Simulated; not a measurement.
Consider the cleavage of the Ga–Ge bond: `[CH3][Ga]([OH])[GeH3]` + NH₃ → `[CH3][Ga]([NH2])[OH]` + GeH₄.

Calculated with an electronic-structure code (gas phase, PBE0-D4/def2-TZVP geometries, no zero-point term in ΔE). CCSD(T)/CBS adds triple-zeta CCSD(T) − MP2 to the extrapolated MP2 energy (def2 sets, frozen cores). This one scheme is used for every species. DFT in def2-TZVPP. B3LYP here is the variant with VWN-RPA as its local correlation; programs differ in this. For Ga, Ge outer-core shells are correlated without core-valence functions, which leaves a few kJ/mol of doubt a bond. Scalar relativity is left out up to krypton. One conformer a species, not always the lowest.

(1) Is it downhill or uphill in electronic energy at CCSD(T)/CBS, and by how much? (Estimate.)

(2) What do these levels give: B3LYP-D4, ωB97M-V, BHLYP, MP2/def2-SVP, SCS-MP2/def2-TZVPP, MP2/def2-QZVPP? (An estimate is asked.)

Largest T1 diagnostic among the species: 0.013.

Results:

(1) The calculation gave: Downhill: ΔE = -5.2 kJ/mol.

(2) The calculation gave: B3LYP-D4 0.9, ωB97M-V -2.8, BHLYP -7.2, MP2/def2-SVP -18.8, SCS-MP2/def2-TZVPP -10.8, MP2/def2-QZVPP -8.8 kJ/mol.

From PBE to PBE0 (25 % exact exchange), in def2-TZVPP and without D4, ΔE moves by −4.4 kJ/mol. Leaving LDA and LC-ωPBE aside and taking each functional with its dispersion term where it has one, the values, not all of them listed here, spread over 17.5 kJ/mol, from CAM-B3LYP-D4 to PBE-D4. LDA lies −9.1 kJ/mol from PBE without D4.

Wall-clock times of runs on species here (4 to 11 atoms): PBE0-D4/def2-TZVPP single point (4 runs), 0.46 to 4.1 s each; LC-wPBE/def2-TZVPP single point (2 runs), 0.75 to 3.2 s each; PBE0-D4/def2-TZVP relaxation (4 runs), 2.4 to 33 s each; PBE0-D4/def2-TZVP vibrational analysis (4 runs), 7.5 s to 3.2 min each. They ran on 2 to 4 threads of various AMD EPYC, Arm Neoverse and Intel Xeon processors (where recorded). Some hosts were shared with other jobs. The program was a development build.
